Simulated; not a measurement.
Program: an electronic-structure code. Geometries: PBE0-D4/def2-TZVP. ΔE: electronic, gas phase. CBS: MP2 limit from def2 TZ/QZ plus the TZ coupled-cluster correction, frozen cores. This one scheme is used for every species. DFT in def2-TZVPP. B3LYP here is the variant with VWN-RPA as its local correlation; programs differ in this. HSE06 is defined as in plane-wave codes. One conformer a species, not always the lowest.

Consider the ligand exchange at the Si–C bond: `O[SiH](Cl)/C=C\[Si](O)(O)Cl` + HCl → `O[Si](O)(Cl)Cl` + `C=C[SiH](O)Cl`.

```csv
level,ΔE (kJ/mol),difference from CCSD(T)/CBS
LDA (SPW92),-64.0,17.4
PBE-D4,-71.7,9.7
revPBE-D4,-68.8,12.6
BLYP-D4,-68.2,13.2
B97M-V,-85.2,-3.8
PBE0-D4,-77.3,4.1
B3LYP-D4,-74.0,7.4
r2SCANh-D4,-82.8,-1.4
r2SCAN0-D4,-84.5,-3.1
HSE06-D4,-77.9,3.5
BHLYP-D4,-80.7,0.7
CAM-B3LYP-D4,-77.2,4.2
ωB97M-V,-81.4,0.0
B2PLYP,-88.2,-6.8
PBE,-83.4,-2.0
revPBE,-92.6,-11.2
BLYP,-90.5,-9.1
r2SCAN,-85.8,-4.4
PBE0,-88.2,-6.8
B3LYP,-92.2,-10.8
r2SCANh,-87.3,-5.9
r2SCAN0,-89.3,-7.9
HSE06,-88.4,-7.0
BHLYP,-95.8,-14.4
CAM-B3LYP,-88.9,-7.5
LC-ωPBE,-89.7,-8.3
RPA@PBE/def2-TZVPP,-74.5,6.9
HF/def2-SVP,-92.3,-10.9
MP2/def2-SVP,-66.2,15.2
CCSD(T)/def2-SVP,-63.3,18.1
HF/def2-TZVPP,-110.9,-29.5
SCS-MP2/def2-TZVPP,-84.9,-3.5
CCSD/def2-TZVPP,-82.7,-1.3
CCSD(T)/def2-TZVPP,-77.6,3.8
HF/def2-QZVPP,-111.9,-30.5
MP2/def2-QZVPP,-84.1,-2.7
SCS-MP2/def2-QZVPP,-87.4,-6.0
HF/CBS(def2),-112.0,-30.6
MP2/CBS(def2),-85.4,-4.0
CCSD/CBS(def2),-86.5,-5.1
CCSD(T)/CBS,-81.4,0
```

(1) What do rigid-rotor, harmonic-oscillator terms from PBE0-D4/def2-TZVP frequencies (298.15 K, 1 bar) make of the CCSD(T)/CBS value? (An estimate is asked.)

Largest T1 diagnostic among the species: 0.011.

## Answers

(1) Computed: ΔZPE = +7.2 kJ/mol, ΔH = -75.7 kJ/mol, ΔS = 46 J/(mol·K), ΔG = -89.4 kJ/mol. Modes under 50 cm⁻¹ make the entropy rough.

From BLYP to BHLYP (50 % exact exchange), in def2-TZVPP and without D4, ΔE moves by −5.3 kJ/mol. At CCSD(T), def2-SVP lies +18.1 kJ/mol from the extrapolated value and def2-TZVPP +3.8 kJ/mol. In def2-TZVPP, CCSD(T) changes the Hartree–Fock value by +33.3 kJ/mol (the triples alone add +5.1 kJ/mol) and MP2 changes it by +29.3 kJ/mol.

CCSD(T)/CBS has its own doubt, a few kJ/mol and more with outer-core shells, so smaller differences from it don't rank the levels.

Wall-clock times of runs on species here (2 to 15 atoms): CCSD(T)/def2-QZVPP single point, 0.95 s on 2 threads; CCSD(T)/def2-SVP single point (4 runs), 0.1 to 13 s each on 2 to 4 threads, plus one NVIDIA H100 GPU for one of the runs; B97M-V/def2-TZVPP single point (4 runs), 0.7 to 9.5 s each on 2 to 4 threads, plus one NVIDIA H100 GPU for one of the runs; PBE0-D4/def2-TZVP vibrational analysis (4 runs), 1.5 s to 3.6 min each on 2 to 4 threads, plus one NVIDIA H100 GPU for one of the runs. The processor was Arm Neoverse V2 (where recorded). Some hosts and some GPUs were shared, and the program was a development build.
